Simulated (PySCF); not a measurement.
Intended: C$_{2}$ClO$_{2}$Pt (SMILES [O+]#[C-]->[Pt]([Cl])<-[C-]#[O+]), doublet, geometry from GFN2-xTB (such geometries of metal compounds can be far from the true shape) (the multiplicity is a formal guess) (core potentials on Pt), PySCF with DF-MN15/def2-SVP.

Here is a job for PySCF.
```python
from pyscf import gto, scf, dft

mol = gto.Mole()
mol.atom = '''
Pt    0.00371783   -0.11568907    0.14753649
Cl   -1.93109576   -0.88150464   -0.35251612
O    -0.03880260    1.92335380   -1.90394946
C    -0.07715069    1.69516656   -0.78325718
O     2.83352493   -0.13392077    1.20667018
C     1.77396054   -0.07952286
'''
mol.basis = 'def2-svp'
mol.ecp = {'Pt': 'def2-svp'}
mol.charge = 0
mol.spin = 1
mol.verbose = 4
mol.build()

mf = dft.UKS(mol)
mf.xc = 'mn15'
mf = mf.density_fit(auxbasis='def2-universal-jkfit')
mf.kernel()
```

It wrote (shortened):

```
Traceback (most recent call last):
  File "input.py", line 17, in <module>
  File "site-packages/pyscf/gto/mole.py", line 2558, in build
  File "site-packages/pyscf/gto/mole.py", line 394, in format_atom
  File "site-packages/pyscf/gto/mole.py", line 394, in <listcomp>
  File "site-packages/pyscf/gto/mole.py", line 372, in str2atm
ValueError: Coordinates error in C     1.77396054   -0.07952286
```

**Question.** Why isn't this the intended calculation, and what should change?

**Answer.** The z coordinate of atom 6 was lost. The program stops before any SCF cycle: `ValueError: Coordinates error in C     1.77396054   -0.07952286`. Mend: give three coordinates.
```diff
 mol.atom = '''
-Pt    0.00371783   -0.11568907    0.14753649
-Cl   -1.93109576   -0.88150464   -0.35251612
-O    -0.03880260    1.92335380   -1.90394946
-C    -0.07715069    1.69516656   -0.78325718
-O     2.83352493   -0.13392077    1.20667018
-C     1.77396054   -0.07952286
+    Pt    0.003718   -0.115689    0.147536
+    Cl   -1.931096   -0.881505   -0.352516
+    O    -0.038803    1.923354   -1.903949
+    C    -0.077151    1.695167   -0.783257
+    O     2.833525   -0.133921    1.206670
+    C     1.773961   -0.079523    0.793784
 '''
```
The mended run converges to -805.36763 Eh.
